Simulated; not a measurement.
Species: Ag4+. Configuration: [Kr] 4d7. Calculated with a radial shooting solver on a logarithmic mesh with Libxc functionals: Dirac Kohn-Sham, AM05, spin-unpolarised, spherical densities, finite nucleus; open shells fill j = l - 1/2 first; Fermi nuclear charge, rms radius 4.5454 fm.

Unscreened Slater integrals over Kohn-Sham orbitals (cm^-1). Large and small components are both included.

integral,value
"F0(4d5/2,4d5/2)",164760
"F2(4d5/2,4d5/2)",83416
"F4(4d5/2,4d5/2)",55052
"F0(4d5/2,4d3/2)",165540
"F2(4d5/2,4d3/2)",83787
"G2(4d5/2,4d3/2)",83739
"G4(4d5/2,4d3/2)",55268
"F0(4d5/2,4p3/2)",179890
"F2(4d5/2,4p3/2)",90525
"G1(4d5/2,4p3/2)",114670
"G3(4d5/2,4p3/2)",70582
"F0(4d5/2,4p1/2)",181910
"G3(4d5/2,4p1/2)",70135
"F0(4d3/2,4d3/2)",166330
"F2(4d3/2,4d3/2)",84177
"F0(4d3/2,4p3/2)",180930
"F2(4d3/2,4p3/2)",91248
"G1(4d3/2,4p3/2)",115770
"G3(4d3/2,4p3/2)",71285
"F0(4d3/2,4p1/2)",182980
"G1(4d3/2,4p1/2)",115430
"F0(4p3/2,4p3/2)",200170
"F2(4p3/2,4p3/2)",105150
"F0(4p3/2,4p1/2)",203020
"G2(4p3/2,4p1/2)",106300
"F0(4p1/2,4p1/2)",206030

Timing: the run behind this needed 0.12 s (wall time) on one thread (processor not recorded).
